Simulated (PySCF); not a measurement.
# Core-level binding energies of ZnMe2(OMe2)2

Species: ZnMe2(OMe2)2, C₆H₁₈O₂Zn (singlet state).
Cartesian coordinates in Å at the PBE0-D3(BJ)/def2-SVP level; atoms count from 1:
```xyz
27
C6H18O2Zn angstrom
Zn     0.9906   -0.0218    0.6706
C      0.2677   -0.0280    2.5172
H      0.3028   -1.0371    2.9656
H     -0.7866    0.2990    2.5605
H      0.8361    0.6286    3.1984
C      2.4156   -0.0168   -0.7083
H      2.9460    0.9515   -0.7440
H      2.0247   -0.1997   -1.7251
H      3.1913   -0.7804   -0.5235
O     -0.5048    1.4874   -0.2678
C     -0.5048    1.5452   -1.6701
C     -0.4935    2.7432    0.3557
H     -0.5163    0.5099   -2.0333
H      0.4005    2.0500   -2.0529
H     -1.3982    2.0795   -2.0422
H      0.4007    3.3283    0.0705
H     -1.3945    3.3264    0.0911
H     -0.4791    2.5718    1.4402
O     -0.4836   -1.4735   -0.3691
C     -1.7776   -1.5244    0.1721
C      0.0733   -2.7294   -0.6485
H     -2.0969   -0.4872    0.3343
H     -1.7898   -2.0601    1.1382
H     -2.4756   -2.0235   -0.5248
H      0.1548   -3.3481    0.2646
H     -0.5337   -3.2773   -1.3922
H      1.0783   -2.5590   -1.0567
```

Method: delta-SCF UKS SCAN, pcX-2 on the ionised atom (unc-x2c-TZVPall on a metal), pcseg-1 elsewhere, spin-free X2C (PySCF). These are vertical core ionisation energies against the vacuum level, from separate self-consistent calculations with and without the core hole.

Problem. What binding energy does each computed site have?

Solution. 
```json
{"atom(s)": "O10/O19", "environment": "oxygen bonded to 2 C and Zn", "level": "O 1s", "binding energy (eV)": "538.81", "above the level's lowest (eV)": "0.00", "count": "2"}
{"atom(s)": "C11/C12/C20/C21", "environment": "carbon bonded to O and 3 H", "level": "C 1s", "binding energy (eV)": "292.22", "above the level's lowest (eV)": "+3.81", "count": "4"}
{"atom(s)": "C2/C6", "environment": "carbon bonded to Zn and 3 H", "level": "C 1s", "binding energy (eV)": "288.41", "above the level's lowest (eV)": "0.00", "count": "2"}
```

Lowest listed C 1s: C2/C6, bonded to 3 H and Zn. Highest, 3.81 eV above it: C11/C12/C20/C21, bonded to O and 3 H.

Problem. Which photon energy gives electrons from C 1s of C2/C6 a kinetic energy of 20 eV, and what is their de Broglie wavelength?

Solution. hν = 288.41 + 20 = 308.41 eV, recoil neglected; λ = 12.264 Å/√(E/eV) = 2.74 Å.

One atom of each set of topologically equivalent atoms was ionised and stands for the set; in this conformer not all members are related by symmetry, and their own values weren't computed. Not every level is listed. No level of zinc is listed. Geometry: PBE0-D3(BJ)/def2-SVP; no solvent, vibrations or thermal averaging. Metal 2p energies of this one-determinant scheme are less reliable than its 1s energies.

On Intel Xeon 6975P-C, 2 threads, shared host with 192 logical CPUs at a one-minute load of 116, this took 54 s wall, 2.3 min CPU and 1.5 GiB of memory at its peak.
